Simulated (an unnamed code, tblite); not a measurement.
Cost and result up the ladder for Si₅₀H₅₄, a nanocrystal cut from hexagonal silicon (104 atoms). Total charge 0; singlet. Geometry: PBE-D4/def2-SVP.

Cartesian coordinates in Å:
```
Si 2.128 4.943 -1.126
Si -0.092 5.193 -0.383
Si -0.490 4.196 -4.126
Si -1.617 4.756 -2.139
Si 1.035 4.205 3.144
Si -0.456 3.688 1.386
Si -2.660 3.916 2.170
Si -2.995 2.947 -1.539
Si -4.189 3.477 0.417
Si -2.975 2.405 3.948
Si -5.588 1.662 0.942
Si 4.591 2.463 -2.746
Si 2.400 2.758 -1.953
Si 0.869 2.323 -3.702
Si 3.561 1.784 1.591
Si 2.377 2.323 3.554
Si 2.061 1.276 -0.164
Si -0.149 1.493 0.597
Si -0.480 0.495 -3.111
Si -1.670 1.041 -1.159
Si -1.903 -0.110 -4.896
Si -4.182 -0.203 -4.309
Si 0.996 0.509 4.141
Si -0.496 0.005 2.378
Si -2.711 0.217 3.129
Si -3.038 -0.777 -0.568
Si -4.235 -0.215 1.372
Si -4.507 -1.404 -2.309
Si -3.054 -1.338 4.855
Si 5.013 0.259 -3.465
Si 3.725 -0.462 -5.311
Si 6.140 -0.646 0.096
Si 4.934 -0.075 2.031
Si 4.627 -1.176 -1.642
Si 2.402 -0.917 -0.921
Si 2.085 -1.999 -4.601
Si 0.888 -1.364 -2.677
Si 3.556 -1.885 2.634
Si 2.359 -1.355 4.591
Si 2.055 -2.384 0.875
Si -0.158 -2.190 1.624
Si -0.485 -3.176 -2.076
Si -1.682 -2.641 -0.124
Si 1.021 -3.194 5.185
Si -0.450 -3.701 3.404
Si -2.669 -3.560 4.173
Si -2.985 -4.518 0.437
Si -4.126 -4.365 2.494
Si 2.380 -4.579 0.106
Si 0.869 -5.057 -1.656
H 2.448 5.952 -2.202
H 3.081 5.157 0.024
H -0.323 6.597 0.127
H 0.351 5.351 -4.612
H -1.492 3.849 -5.200
H -2.477 5.979 -2.357
H 1.883 5.390 2.752
H 0.249 4.580 4.377
H -2.855 5.338 2.645
H -3.965 2.659 -2.659
H -5.015 4.717 0.167
H -1.946 2.657 5.023
H -4.347 2.573 4.555
H -6.445 1.971 2.145
H -6.494 1.361 -0.226
H 4.856 3.432 -3.873
H 5.555 2.775 -1.626
H 1.639 1.979 -4.956
H 4.418 2.961 1.186
H 3.364 2.574 4.672
H -1.714 0.855 -6.042
H -1.488 -1.478 -5.379
H -4.733 1.191 -4.167
H -4.942 -0.892 -5.417
H 0.202 0.864 5.376
H -5.114 -1.381 1.759
H -5.935 -1.242 -1.847
H -4.285 -2.868 -2.600
H -2.093 -1.028 5.979
H -4.458 -1.199 5.389
H 6.476 0.183 -3.844
H 3.121 0.687 -6.076
H 4.655 -1.198 -6.248
H 7.013 0.507 -0.334
H 7.031 -1.832 0.370
H 5.862 0.253 3.178
H 4.825 -2.613 -2.064
H 1.122 -2.308 -5.720
H 2.818 -3.274 -4.260
H 4.416 -3.103 2.890
H 3.331 -1.005 5.694
H -1.459 -3.458 -3.197
H 0.217 -2.876 6.422
H 1.887 -4.393 5.483
H -0.165 -5.094 2.895
H -2.817 -4.437 5.396
H -3.946 -4.824 -0.685
H -2.038 -5.688 0.562
H -5.381 -3.540 2.378
H -4.533 -5.766 2.887
H 3.800 -4.737 -0.379
H 2.165 -5.547 1.243
H 1.639 -5.422 -2.900
H 0.006 -6.235 -1.278
```

The unnamed code on 11 threads of AMD EPYC 7R13 on a shared host and a whole NVIDIA H100 80GB HBM3; xTB runs through tblite. Times are rough, summed over both states, and most runs start from the orbitals of an earlier one. PBE0-D4/def2-SVP serves as the yardstick here, not as an exact answer. The other state is a triplet.

The xTB rows come from tblite. Single mean-field runs in def2-SVP are fitted with def2-universal-jkfit. HOMO above LUMO, or a gap near zero within one spin, warns that the state may not be the lowest or that an electron is smeared out.

xTB has no spin-polarisation term.

```json
{"level": "GFN1-xTB", "functions": "558", "wall time": "–", "vertical triplet (eV)": "2.13", "difference from PBE0-D4/def2-SVP (eV)": "-1.51", "remarks": "–"}
{"level": "GFN2-xTB", "functions": "504", "wall time": "–", "vertical triplet (eV)": "2.33", "difference from PBE0-D4/def2-SVP (eV)": "-1.30", "remarks": "–"}
{"level": "PBE-D4/def2-SVP (with forces)", "functions": "1170", "wall time": "49 s", "vertical triplet (eV)": "2.94", "difference from PBE0-D4/def2-SVP (eV)": "-0.70", "remarks": "gap within one spin near zero (triplet)"}
{"level": "PBE0-D4/def2-SVP (with forces)", "functions": "1170", "wall time": "2.5 min", "vertical triplet (eV)": "3.64", "difference from PBE0-D4/def2-SVP (eV)": "0.00", "remarks": "–"}
```
